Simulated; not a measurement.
Values are calculated unless marked as measured or tabulated.
All-electron atom: Sc+ in [Ar] 3d1 4s1.

Code: a radial shooting solver on a logarithmic mesh with Libxc functionals. Model: scalar-relativistic Kohn-Sham, LDA (Slater exchange, Perdew-Wang correlation), spin-polarised, spherical densities, point nucleus; open shells are filled with parallel spins first.

Energy parts (eV):
total: -20737.291
kinetic: 20882.903
electron-nucleus: -49174.539
Hartree: 8559.960
exchange-correlation: -1005.615

Orbitals (lengths in bohr, moments of r in powers of bohr; <r^-3> diverges for s and p1/2; r(90%) holds 90 % of the orbital's charge):
1s up: occ. 1; eigenvalue (eV) -4392.263; r(90%) 0.131
1s down: occ. 1; eigenvalue (eV) -4392.226; r(90%) 0.131
2s up: occ. 1; eigenvalue (eV) -480.0969; r(90%) 0.536
2s down: occ. 1; eigenvalue (eV) -479.8113; r(90%) 0.536
2p up: occ. 3; eigenvalue (eV) -395.1484; <r^-3> 223.0; r(90%) 0.508
2p down: occ. 3; eigenvalue (eV) -394.9174; <r^-3> 223.2; r(90%) 0.508
3s up: occ. 1; eigenvalue (eV) -62.1415; r(90%) 1.62
3s down: occ. 1; eigenvalue (eV) -61.2628; r(90%) 1.61
3p up: occ. 3; eigenvalue (eV) -40.9947; <r^-3> 25.02; r(90%) 1.81
3p down: occ. 3; eigenvalue (eV) -40.0902; <r^-3> 25.10; r(90%) 1.80
3d up: occ. 1; eigenvalue (eV) -10.6440; <r^-3> 1.490; r(90%) 2.97
3d down: occ. 0; eigenvalue (eV) -9.5620; <r^-3> 1.533; r(90%) 2.93
4s up: occ. 1; eigenvalue (eV) -10.4034; r(90%) 4.83
4s down: occ. 0; eigenvalue (eV) -9.0886; r(90%) 5.03

The highest occupied level is 4s up at -10.403 eV. Spin moment in Bohr magnetons: 2.

The calculation behind this took 0.14 s of wall time on one thread (processor not recorded).
